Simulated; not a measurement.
Valence configurations of Pu3+ (all share [Rn]). All-electron calculation, Dirac Kohn-Sham, LDA (Slater exchange, Perdew-Wang correlation), spin-unpolarised, spherical densities, finite nucleus; open shells are shared between the two j in proportion to 2j + 1; Fermi nuclear charge, rms radius 5.8948 fm. Program: a radial shooting solver on a logarithmic mesh with Libxc functionals. Energies are relative to 5f5; eigenvalues in eV.

valence          E (eV)  e(5f5/2)  e(5f7/2)  e(6d3/2)  e(6d5/2)  e(7p1/2)
5f5               0.000   -29.024   -27.882         -         -         -
5f4 7p1          13.976   -36.063   -34.827         -         -   -20.438
5f4 6d0.5 7p0.5  10.197   -34.495   -33.266   -26.235   -25.194   -19.662
5f3 7p2          33.062   -43.438   -42.108         -         -   -22.444
5f3 6d1.5 7p0.5  19.678   -38.629   -37.320   -27.750   -26.608   -20.321
5f4 6d1           6.575   -32.918   -31.696   -25.053   -24.043         -
5f3 6d2          15.634   -37.019   -35.716   -26.558   -25.450         -
5f3 7s1 7p1      25.944   -42.225   -40.899         -         -   -21.829
5f3.5 6d1.5      10.778   -34.946   -33.684   -25.811   -24.753         -
5f3 6d1 7s1      17.083   -38.987   -37.674   -27.932   -26.778         -

NIST lists [Rn] 5f5 as the ground configuration; this level of theory agrees among the configurations tried. The energies are those of spherical spin-averaged densities, not of single terms.

Run times: 10 timed runs behind this took 0.21 to 0.25 s of wall time each (median 0.23 s), on one thread (processor not recorded).
